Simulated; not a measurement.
Geometry optimisation, DFT PBE-D3(BJ), scalar-relativistic, plane waves, PAW.

Input:

```yaml
crystal:
  lattice:
    - [5.727565, 0.0, 0.0]
    - [2.863782, 4.960217, 0.0]
    - [0.0, 0.0, 16.676537]
  atoms:
    - { symbol: Al, position: [0.1666667, 0.1666667, 0.0599645] }
    - { symbol: Al, position: [0.6666667, 0.1666667, 0.0599645] }
    - { symbol: Al, position: [0.1666667, 0.6666667, 0.0599645] }
    - { symbol: Al, position: [0.6666667, 0.6666667, 0.0599645] }
    - { symbol: Al, position: [-0.1666667, 0.3333333, 0.2001776] }
    - { symbol: Al, position: [0.3333333, 0.3333333, 0.2001776] }
    - { symbol: Al, position: [-0.1666667, 0.8333333, 0.2001776] }
    - { symbol: Al, position: [0.3333333, 0.8333333, 0.2001776] }
    - { symbol: Al, position: [0.0, 0.0, 0.3403906] }
    - { symbol: Al, position: [0.5, 0.0, 0.3403906] }
    - { symbol: Al, position: [0.0, 0.5, 0.3403906] }
    - { symbol: Al, position: [0.5, 0.5, 0.3403906] }
    - { symbol: "N", position: [0.1757925, 0.1722554, 0.4980972] }
    - { symbol: "N", position: [0.0606865, 0.4040982, 0.5040937] }
basis:
  ecutwfc: 420.0
kpoints:
  mp_grid: { grid: [3, 3, 1] }
hamiltonian:
  xc: pbe
  dispersion: d3bj
scf:
  occupations: { method: gaussian, width: 0.15 }
  lower_state_search: "off"
relax:
  f_tol: 0.03
  max_steps: 60
  adjacent_minimum: "off"
  constraints: [{ sites: [0, 1, 2, 3] }]
```

Command:

```bash
$ dft run input.yaml --threads 1 --pin off --max-ram 3072MiB --backend cpu --events-out ev --progress --plain --runs-dir out
```

Task: Where does it end, and by what steps?

Result: The run converged. The force dipped under the threshold on the way, but the program's further checks kept it going. Limits of this set-up: coarse k mesh, thin slab, slab without dipole correction. After 15 steps the energy has fallen by 0.354 eV; N13 moved furthest, 1.20 Å.

| step | energy less start (eV) | largest force component (eV/Å) | accepted |
| --- | --- | --- | --- |
| 0 | 0.0000 | 4.594 | yes |
| 1 | -0.1966 | 1.744 | yes |
| 2 | -0.2688 | 1.757 | yes |
| 3 | -0.3189 | 0.368 | yes |
| 4 | -0.3422 | 0.120 | yes |
| 5 | -0.3513 | 0.036 | yes |
| 6 | -0.3524 | 0.025 | yes |
| 7 | -0.3522 | 0.558 | no |
| 8 | -0.3530 | 0.133 | yes |
| 9 | -0.3493 | 1.045 | no |
| 10 | -0.3535 | 0.007 | yes |
| 11 | -0.3530 | 0.482 | no |
| 12 | -0.3537 | 0.102 | yes |
| 13 | -0.3539 | 0.122 | yes |
| 14 | -0.3540 | 0.025 | yes |
| 15 | -0.3540 | 0.025 | yes |

```xyz
14
Lattice="5.7276 0.0000 0.0000 2.8638 4.9602 0.0000 0.0000 0.0000 16.6765" Properties=species:S:1:pos:R:3
Al 1.432 0.827 1.000
Al 4.296 0.827 1.000
Al 2.864 3.307 1.000
Al 5.728 3.307 1.000
Al 0.001 1.653 3.351
Al 2.863 1.653 3.351
Al 1.432 4.132 3.353
Al 4.296 4.132 3.352
Al 0.002 0.000 5.702
Al 2.862 0.000 5.701
Al 1.432 2.481 5.701
Al 4.296 2.481 5.707
N 1.542 0.908 9.504
N 1.499 1.946 9.132
```

Whether the end is a true minimum wasn't checked by a vibrational analysis.

Run time: 82 s on 1 thread of Arm Neoverse V2 (shared host), peak memory 0.53 GiB.
